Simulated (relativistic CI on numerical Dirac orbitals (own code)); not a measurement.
Line list: Electric-dipole lines, Rn XXIII

These numbers are calculated, not measured: Dirac-Coulomb-Breit CI, orbitals from a KLI potential per configuration, a model potential for QED, unscaled Slater integrals (own radial code, finite nucleus).

Configuration list (outside the closed core [Kr] 4d10): 4f14 5s2 5p2, 4f14 5s 5p3, 4f14 5s2 5p 5d, 4f14 5s 5p2 5d, 4f14 5s2 5p 5f, 4f13 5s2 5p3, 4f14 5s 5p2 5f, 4f14 5s2 5p 5g, 4f14 5p3 5d, 4f14 5s2 5p 6s, 4f14 5s 5p 5d2, 4f14 5s 5p2 5g, 4f14 5s2 5d 5f, 4f13 5s2 5p2 5d, 4f14 5s2 5p 6p, 4f14 5p3 6s, 4f14 5s 5p2 6s, 4f14 5s2 5p 6d, 4f14 5s 5p 5d 6s, 4f14 5s2 5f 6s, 4f14 5p4, 4f13 5p5, 4f14 5s2 5d2, 4f14 5s 5d3, 4f14 5s 5d2 5f, 4f14 5p2 5d2, 4f14 5p 5d3, 4f14 5p 5d2 5f, 4f13 5p3 5d2, 4f14 5s2 5f2, 4f14 5s 5d 5f2, 4f14 5s 5f3, 4f14 5s2 5d 6s, 4f14 5s 5d2 6s, 4f14 5s 5d 5f 6s, 4f14 5p2 5f2, 4f14 5p 5d 5f2, 4f14 5p 5f3, 4f13 5p3 5f2, 4f14 5s2 5g2, 4f14 5s 5d 5g2, 4f14 5s 5f 5g2, 4f14 5p3 5f, 4f13 5p4 5f, 4f14 5s2 6s2, 4f14 5s 5d 6s2, 4f14 5s 5f 6s2. Double excitations out of closed p, d and f shells are left out; levels of such configurations are missing from the list, as are those of other unlisted configurations, and high levels can miss mixing partners. These lack a partner that the ground configuration has and come out too high: 4f13 5s2 5p2 5d, 4f14 5s 5p2 5g, 4f14 5s2 5p 5g, 4f14 5s2 5p 6s, 4f14 5s2 5p 6p.

```csv
λ vac (Å),Lower,Upper,A (s⁻¹),log gf,S velocity/length
91.586,4f13 5s2 5p3 3G_5 [18],4f13 5s2 5p2 5d 5F°_5 [220],3.86e+11,0.73,0.89
91.653,4f13 5s2 5p3 3G_5 [18],4f13 5s2 5p2 5d 5G°_6 [218],3.60e+11,0.77,0.84
91.724,4f13 5s2 5p3 3G_4 [23],4f13 5s2 5p2 5d 3G°_5 [279],4.59e+11,0.80,0.84
92.869,4f14 5s2 5p2 3P_0 [1],4f14 5s2 5p 5d 3D°_1 [11],7.68e+11,0.47,0.97
92.919,4f14 5s2 5p2 3P_1 [2],4f14 5s2 5p 5d 3P°_1 [27],5.21e+11,0.31,0.98
93.016,4f14 5s 5p3 3D°_3 [10],4f14 5s 5p2 5d 3F_4 [140],4.35e+11,0.71,1.00
93.179,4f14 5s 5p3 3P°_2 [6],4f14 5s 5p2 5d 5P_2 [75],4.23e+11,0.44,0.99
93.933,4f14 5s2 5p2 1D_2 [3],4f14 5s2 5p 5d 3F°_3 [30],6.02e+11,0.75,0.98
94.191,4f14 5s 5p3 3D°_1 [7],4f14 5s 5p2 5d 3F_2 [83],5.05e+11,0.53,1.00
94.410,4f14 5s 5p3 3P°_2 [6],4f14 5s 5p2 5d 5P_3 [73],4.58e+11,0.63,0.99
94.889,4f14 5s2 5p2 1D_2 [3],4f14 5s2 5p 5d 3D°_2 [26],3.45e+11,0.37,0.97
95.086,4f14 5s2 5p 5d 3F°_3 [14],4f14 5s2 5d2 1G_4 [144],4.24e+11,0.71,0.98
95.140,4f14 5s2 5p 5d 3D°_1 [11],4f14 5s2 5d2 3F_2 [136],8.98e+11,0.79,0.98
103.35,4f14 5s2 5p 5d 3F°_2 [8],4f14 5s2 5p 5f 3G_3 [105],3.20e+11,0.56,0.97
106.49,4f14 5s2 5p 5d 3D°_2 [26],4f14 5s2 5p 5f 3F_3 [206],6.33e+11,0.88,0.97
108.39,4f14 5s2 5p 5d 3F°_2 [8],4f14 5s 5p2 5d 1F_3 [91],3.72e+11,0.66,0.97
108.39,4f14 5s2 5p 5d 3F°_3 [30],4f14 5s2 5p 5f 3G_4 [200],8.00e+11,1.10,0.96
111.87,4f14 5s2 5p 5d 3F°_4 [31],4f14 5s2 5p 5f 3G_5 [188],5.50e+11,1.05,0.97
113.46,4f14 5s2 5p 5d 1F°_3 [35],4f14 5s2 5p 5f 1G_4 [256],1.01e+12,1.24,0.95
114.31,4f14 5s2 5p 5d 3P°_2 [13],4f14 5s2 5p 5f 3D_3 [110],3.65e+11,0.70,0.96
115.91,4f14 5s 5p3 3P°_2 [36],4f14 5s 5p2 5d 3D_3 [249],6.60e+11,0.97,0.97
116.57,4f14 5s2 5p 5d 3F°_4 [31],4f14 5s 5p2 5d 3F_4 [166],4.51e+11,0.92,0.97
118.08,4f14 5s2 5p 5d 3F°_3 [14],4f14 5s2 5p 5f 3G_4 [106],4.06e+11,0.88,0.97
118.62,4f14 5s2 5p2 1S_0 [5],4f14 5s 5p3 1P°_1 [39],4.00e+11,0.40,0.96
119.74,4f14 5s2 5p2 3P_2 [4],4f14 5s 5p3 3P°_2 [36],4.57e+11,0.69,0.97
120.35,4f14 5s2 5p2 1D_2 [3],4f14 5s 5p3 1D°_2 [16],3.24e+11,0.55,0.96
121.20,4f14 5s2 5p2 3P_2 [4],4f14 5s2 5p 5d 1F°_3 [35],4.84e+11,0.87,0.97
123.15,4f14 5s 5p3 3D°_3 [10],4f14 5s 5p2 5d 3F_4 [85],1.87e+11,0.58,0.97
123.96,4f14 5s2 5p2 3P_1 [2],4f14 5s2 5p 5d 3P°_2 [13],2.84e+11,0.52,0.97
126.11,4f14 5s2 5p2 1D_2 [3],4f14 5s2 5p 5d 3F°_3 [14],1.94e+11,0.51,0.97
```

Terms are leading LS components. Brackets give the number of a level in order of energy, since labels repeat. The list gives strong lines, with weight on those to low levels, among the lowest 400 of 8428 levels, so that lines to higher ones, which can be the strongest, are missing. Levels whose partners in the same complex of configurations lie outside the list can be far off, and so can their lines. Rates are taken at the computed energies, electric ones in the length gauge. A velocity-to-length ratio far from 1 marks an uncertain rate.

At this charge energies of transitions that change n are usually good to better than 1 %, and those within a shell (Δn = 0) to a few per cent.

LS names give the leading component of a level, which can be under half, so a name can repeat, a term be missing and a line seem to break the LS rules.

Timing: the run behind this took 25 s (wall time) on one thread of AMD EPYC 7R43 (Zen 3). The host was shared with other jobs.
